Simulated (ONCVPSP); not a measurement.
## Pseudopotentials across the periodic table

Generated with ld1.x 7.5 (TM, RRKJ, ultrasoft, PAW), atompaw 4.2 or ONCVPSP 4.0.1. The cutoff is in Ry: for ld1.x and atompaw files where the sum of valence levels is converged to 10 mRy in a Bessel basis, for ONCV files where the hardest occupied wave has 1 mHa per electron of residual kinetic energy. The error is the largest all-electron minus pseudo excitation energy over each file’s own test configurations (ionisations up to +4, promotions, holes and added fractions of an electron), all of which were solved. The labels leave out finer settings (local radius, basis sizes, second energies), which also bear on the numbers. Spin-polarised tests are not counted. The rows are a selection from randomly drawn settings: files with unsolved tests, undetermined cutoffs or missed reference levels are left out.

A true bound ghost makes a file unfit for plane-wave use even where its test errors are small: the radial tests pick states by their node count and pass the ghost by.

| element | potential | cutoff (Ry) | largest error (meV) | bound ghosts |
| --- | --- | --- | --- | --- |
| F | ONCV, Wu-Cohen, scalar-relativistic, rc 0.40/1.15/1.05 (spd), local smoothed, core correction no, reference 1s2 2s1.5 2p5.5, qcut 35.1/13.7/10, projectors 2/3/2 | 908 | +97 | none |
| F | ONCV, LDA (Perdew-Zunger), scalar-relativistic, rc 0.65/1.35/1.15 (spd), local smoothed, core correction yes, reference 2s2 2p3, qcut 8.5/11.7/9.8, projectors 2/2/1 | 219 | +865 | none |
| As | ONCV, LDA (Perdew-Zunger), fully relativistic, rc 0.90/0.85/0.70 (spd), local smoothed, core correction yes, reference 3s2 3p6 3d10 4s2 4p3, qcut 16.4/19.5/23.7, projectors 3/2/1 | 409 | -22 | none |
| Br | ONCV, PBE, scalar-relativistic, rc 1.10/0.90/0.55/1.00 (spdf), local smoothed, core correction no, reference 3s2 3p6 3d10 4s2 4p5, qcut 9.9/13.7/15.8/13, projectors 2/2/2/2 | 1190 | +41 | none |
| Nb | ONCV, LDA (Perdew-Zunger), scalar-relativistic, rc 2.80/3.05/2.00 (spd), local smoothed, core correction no, reference 4d4 5s1, qcut 1.8/3.2/4.1, projectors 2/2/2 | 61 | +147 | none |
| Bi | ONCV, PBE, scalar-relativistic, rc 2.05/2.25/1.45/2.40 (spdf), local smoothed, core correction yes, reference 5d10 6s2 6p2, qcut 3.4/3.7/10.9/4.2, projectors 2/3/2/2 | 54 | -224 | p, f, s |
| Bi | ONCV, LDA (Perdew-Zunger), fully relativistic, rc 1.05/1.60/1.25 (spd), local smoothed, core correction yes, reference 5s2 5p6 5d10 6s2 6p2, qcut 9/7.4/7.5, projectors 2/3/3 | 77 | -1.9 | none |

Problem. Fill in the row for Ga: ONCV, LDA (Perdew-Wang 92), scalar-relativistic, rc 1.10/1.35/1.10 (spd), local smoothed, core correction no, reference 3s2 3p6 3d10 4s2 4p0.5, qcut 14.6/13.5/18.3, projectors 2/2/2.

Solution. cutoff 215 Ry, largest error -1.4 meV, bound ghosts: none.

Problem. Fill in the row for Np: ONCV, PBE, scalar-relativistic, rc 2.95/3.45/4.00/1.70 (spdf), local smoothed, core correction yes, reference 5f4 6p6 6d1 7s1 7p1, qcut 1.8/4.3/4.4/11.9, projectors 2/2/2/2.

Solution. cutoff 91 Ry, largest error +26 meV, bound ghosts: s.

Time and hardware: 9 timed runs behind this needed 2.3 to 13 s of wall time each (median 4.8 s), on one thread (processor not recorded).
